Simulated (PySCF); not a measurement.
`CB(C)c1ccc([O-])cc1`, [C8H10BO]-, charge -1

Cartesian coordinates in Å; atom numbers follow the order of the lines, from 1:
```xyz
20

C    -2.695    1.199   -0.349
B    -1.699   -0.044   -0.164
C    -2.315   -1.442    0.324
C    -0.214    0.098   -0.444
C     0.710   -0.981   -0.293
C     2.056   -0.868   -0.541
C     2.668    0.375   -0.986
O     3.886    0.493   -1.215
C     1.719    1.469   -1.137
C     0.378    1.324   -0.880
H    -3.748    0.965   -0.117
H    -2.394    2.047    0.291
H    -2.661    1.584   -1.384
H    -1.840   -1.779    1.262
H    -3.404   -1.413    0.495
H    -2.115   -2.242   -0.412
H     0.323   -1.952    0.040
H     2.732   -1.721   -0.413
H     2.134    2.426   -1.470
H    -0.275    2.195   -1.017
```

Total charge -1.

Method used: quadratic response CAM-B3LYP/aug-cc-pVDZ first hyperpolarisability, Taylor convention, gas phase (PySCF 2.14.0). Geometry: PBE0-D3(BJ)/def2-SVP.

For a gas-phase anion, states above the detachment energy (about 2.3 eV, taken as minus the energy of the highest occupied orbital) lie in the continuum and depend on the basis.

(1) Give the tensor of the second harmonic β(−2ω;ω,ω) at 1064 nm in the axes of these coordinates.

Results:

(1) In au, Taylor convention; rows are the first index (the induced dipole):
```csv
,xx,yy,zz,xy,xz,yz
x,+2838.7,-308.4,+134.2,+369.5,-546.0,+43.2
y,+360.2,-85.7,-18.4,-252.2,+22.4,+67.1
z,-547.4,+75.5,-29.1,+20.6,+114.9,-24.2
```
Norm of βᵢ = ⅓ Σⱼ (βᵢⱼⱼ + βⱼᵢⱼ + βⱼⱼᵢ): 2748.4 au, hyper-Rayleigh value 1220.8 au.

The PySCF run behind this (20 atoms in its input) took 1.9 min (wall time) on one thread of Intel Xeon Platinum 8488C, with a peak memory of 1.5 GiB. The host was shared, so the time is rough.
